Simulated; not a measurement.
# Molecular dynamics of C₄H₁₀OSi

The input (input.yaml):

```yaml
crystal:
  periodic: [false, false, false]
  atoms:
    - { symbol: C, position_ang: [-1.265359, -0.969508, -0.973014] }
    - { symbol: C, position_ang: [0.012995, -0.708404, -0.163672] }
    - { symbol: C, position_ang: [0.626983, -1.865635, 0.487788] }
    - { symbol: O, position_ang: [1.859837, -1.449539, 1.032619] }
    - { symbol: C, position_ang: [0.694149, 0.652172, -0.37415] }
    - { symbol: Si, position_ang: [-0.19445, 2.096729, 0.439625] }
    - { symbol: H, position_ang: [-1.685757, -1.945756, -0.704064] }
    - { symbol: H, position_ang: [-1.021328, -0.97892, -2.044495] }
    - { symbol: H, position_ang: [-2.020237, -0.188724, -0.809318] }
    - { symbol: H, position_ang: [-0.387038, -1.232506, 1.055075] }
    - { symbol: H, position_ang: [2.145005, -2.264186, 1.572369] }
    - { symbol: H, position_ang: [1.71478, 0.573167, 0.020952] }
    - { symbol: H, position_ang: [0.770099, 0.835153, -1.454685] }
    - { symbol: H, position_ang: [-1.520785, 2.243752, -0.106393] }
    - { symbol: H, position_ang: [-0.296107, 1.866446, 1.85931] }
    - { symbol: H, position_ang: [0.544513, 3.313059, 0.206451] }
basis:
  gaussian: { orbitals: STO-3G }
hamiltonian:
  xc: r2scanh
  dispersion: d4
md:
  timestep: 0.5
  n_steps: 92
  ensemble: nve
  temperature: 300.0
  initial_velocities: maxwell_boltzmann
  seed: 6445
```

Run as:

```bash
$ dft run input.yaml --threads 1 --pin off --max-ram 2048MiB --backend cpu --events-out ev --progress --plain --runs-dir out
```

It starts at the highest image of a converged band. Of that band: Neighbouring images differ by up to 1.5 eV, so the band resolves the path poorly. A vibrational analysis at the climbing image gives one clearly imaginary mode, 1646i cm⁻¹: a first-order saddle point.

Output, in part (step lines, the closing report, with atoms numbered from 0):

```
md step     0: t =     0.00 fs  T =   300.0 K  F+E_penalty+E_count = -14057.04507974 eV  E_kin = 0.542892 eV  conserved = -14056.50218774 eV  (23 SCF iters)
md step     1: t =     0.50 fs  T =   291.7 K  F+E_penalty+E_count = -14057.02981337 eV  E_kin = 0.527839 eV  conserved = -14056.50197393 eV  (28 SCF iters)
md step     2: t =     1.00 fs  T =   269.0 K  F+E_penalty+E_count = -14056.98816008 eV  E_kin = 0.486874 eV  conserved = -14056.50128647 eV  (29 SCF iters)
md step     3: t =     1.50 fs  T =   238.0 K  F+E_penalty+E_count = -14056.93105279 eV  E_kin = 0.430691 eV  conserved = -14056.50036211 eV  (28 SCF iters)
md step     4: t =     2.00 fs  T =   206.4 K  F+E_penalty+E_count = -14056.87304473 eV  E_kin = 0.373509 eV  conserved = -14056.49953606 eV  (28 SCF iters)
md step     5: t =     2.50 fs  T =   181.3 K  F+E_penalty+E_count = -14056.82713765 eV  E_kin = 0.328054 eV  conserved = -14056.49908381 eV  (27 SCF iters)
md step     6: t =     3.00 fs  T =   166.6 K  F+E_penalty+E_count = -14056.80055139 eV  E_kin = 0.301466 eV  conserved = -14056.49908547 eV  (27 SCF iters)
md step     7: t =     3.50 fs  T =   162.5 K  F+E_penalty+E_count = -14056.79346406 eV  E_kin = 0.294059 eV  conserved = -14056.49940506 eV  (27 SCF iters)
[... lines left out ...]
Total energy: -14057.50473477 eV, -516.6037704839 hartree
Atom 0 at    -1.077556    -1.044943    -0.998313 Å, force    -2.102542     3.716469    -1.658116 eV/Å
Atom 1 at    -0.176239    -0.713640     0.164405 Å, force    -2.591751     0.706302     1.049018 eV/Å
Atom 2 at     0.739024    -1.877916     0.241750 Å, force     1.485194    -3.021432     1.195976 eV/Å
Atom 3 at     1.803384    -1.451383     0.981732 Å, force     0.155720     0.001214     0.472315 eV/Å
Atom 4 at     0.562039     0.540858    -0.171220 Å, force     1.564047     2.920151    -2.447580 eV/Å
Atom 5 at    -0.161141     2.159967     0.379050 Å, force    -1.353838     0.080104     1.625883 eV/Å
Atom 6 at    -1.914179    -1.663260    -0.759273 Å, force    -0.426528    -1.540714     0.117843 eV/Å
Atom 7 at    -0.557980    -1.282262    -1.940485 Å, force    -0.050160    -0.516387     0.543946 eV/Å
Atom 8 at    -1.564099    -0.041892    -1.177183 Å, force     0.096778    -1.059833    -0.485725 eV/Å
Atom 9 at    -0.864654    -0.550284     1.074017 Å, force     1.356055    -0.673718    -0.966562 eV/Å
Atom 10 at     2.356083    -2.293420     1.097652 Å, force     0.486083    -0.120699    -0.090908 eV/Å
Atom 11 at     1.581339     0.442576     0.181300 Å, force     0.526987     0.216433     0.227381 eV/Å
Atom 12 at     0.630226     0.673449    -1.289217 Å, force     0.170478    -0.757554     1.012519 eV/Å
Atom 13 at    -1.598731     2.129285     0.022490 Å, force     0.933365     0.302231     0.117234 eV/Å
Atom 14 at    -0.079301     2.110493     1.842369 Å, force    -0.157162     0.307949    -0.524266 eV/Å
Atom 15 at     0.478595     3.398106    -0.055187 Å, force    -0.092726    -0.560516    -0.188957 eV/Å
Dipole moment:     0.243990     0.061106     0.084580 e Å
```

The steps, from the saved trajectory:

```csv
time (fs),T (K),potential energy less start (eV),conserved less start (meV/atom)
0.0,300,0.000,0.00
1.5,238,0.114,0.11
3.0,167,0.245,0.19
4.5,175,0.228,0.14
6.0,225,0.139,0.19
7.5,362,-0.110,0.19
9.0,588,-0.520,0.03
10.5,741,-0.799,-0.04
12.0,755,-0.823,0.02
13.5,686,-0.698,0.04
15.0,575,-0.495,0.15
16.5,540,-0.431,0.21
18.0,641,-0.616,0.07
19.5,736,-0.790,-0.01
21.0,734,-0.785,0.06
22.5,686,-0.699,0.04
24.0,588,-0.520,0.05
25.5,462,-0.290,0.17
27.0,420,-0.215,0.15
28.5,452,-0.274,0.07
30.0,485,-0.333,0.13
31.5,559,-0.467,0.10
33.0,646,-0.625,0.01
34.5,667,-0.662,0.09
36.0,690,-0.705,0.09
37.5,719,-0.759,-0.03
39.0,646,-0.626,0.05
40.5,560,-0.467,0.19
42.0,585,-0.515,0.05
43.5,598,-0.539,0.01
45.0,557,-0.463,0.12
```

All steps were run. The conserved energy stayed within 0.21 meV per atom of its start (net change 0.1 meV per atom), so the integration is sound. The system heated up, since it started high on the potential surface and ran downhill. A run of 0.046 ps of so small a system gives no equilibrium averages. The orbitals stay closed-shell, which can raise the energy where a bond breaks towards radicals; this wasn't checked here. Limits of this set-up: minimal basis.

The step under study would form C2–H10 and break C3–H10. These pairs go: C2–H10 1.39 → 1.15 Å, C3–H10 1.32 → 2.24 Å. In the last frame they stand as after the step (other bonds may differ from the relaxed reactants and products). It ends as one piece, C4H10OSi. Pairs count as bonded within 1.25 times the sum of covalent radii (0.12 Å more for H–H).

Last frame:

```xyz
16
Properties=species:S:1:pos:R:3
C -1.078 -1.045 -0.998
C -0.176 -0.714 0.164
C 0.739 -1.878 0.242
O 1.803 -1.451 0.982
C 0.562 0.541 -0.171
Si -0.161 2.160 0.379
H -1.914 -1.663 -0.759
H -0.558 -1.282 -1.940
H -1.564 -0.042 -1.177
H -0.865 -0.550 1.074
H 2.356 -2.293 1.098
H 1.581 0.443 0.181
H 0.630 0.673 -1.289
H -1.599 2.129 0.022
H -0.079 2.111 1.842
H 0.479 3.398 -0.055
```

Run time: 6.4 min on 1 thread of Intel(R) Xeon(R) Platinum 8488C (Sapphire Rapids), on a shared host, peak memory 0.16 GiB.
